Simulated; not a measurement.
AlH6NSSi (`N[SiH2][S][AlH2]`). Charge 0, multiplicity 1.

```tsv
atom	x (Å)	y (Å)	z (Å)
N1	-1.071	0.360	1.336
Si2	-1.180	-0.370	-0.206
S3	0.032	0.469	-1.784
Al4	1.978	0.116	-0.888
H5	-0.295	0.137	1.939
H6	-1.393	1.303	1.484
H7	-0.814	-1.795	-0.030
H8	-2.565	-0.214	-0.706
H9	3.263	0.594	-1.671
H10	2.046	-0.600	0.526
```

List the harmonic frequencies (cm⁻¹, unscaled) at PBE0-D4/def2-TZVP. (Estimate.)

The calculation gave: 53, 116, 173, 229, 258, 394, 462, 484, 515, 544, 587, 751, 772, 861, 887, 910, 930, 1581, 1920, 1954, 2238, 2247, 3601, 3697.

Is this a minimum?

Yes, all 24 modes are real.

Give the ideal-gas thermochemistry at 298.15 K and 1 bar (rigid rotor, harmonic oscillator; point group C1, symmetry number 1).

Zero-point energy 156.5 kJ/mol; H(298) − E = 179.3 kJ/mol; entropy 360.6 J/(mol·K), of which translation 167.2, rotation 114.0, vibration 79.5; G(298) − E = 71.8 kJ/mol. Modes under 100 cm⁻¹ are hindered rotations or soft bends, so the harmonic entropy is rough.

And at 400, 500, 600, 800 and 1000 K?


| T (K) | H − E (kJ/mol) | S (J/mol/K) | G − E (kJ/mol) |
| --- | --- | --- | --- |
| 400 | 192.4 | 398.4 | 33.1 |
| 500 | 207.0 | 430.7 | -8.4 |
| 600 | 222.7 | 459.4 | -52.9 |
| 800 | 257.0 | 508.7 | -149.9 |
| 1000 | 294.1 | 550.0 | -255.9 |

Wall-clock times of runs on this molecule (10 atoms): PBE0-D4/def2-TZVP relaxation, 3.4 min; PBE0-D4/def2-TZVP vibrational analysis, 3.6 min. They ran on 2 threads of Arm Neoverse V1. The hosts were shared, so the times are rough. The program was a development build.
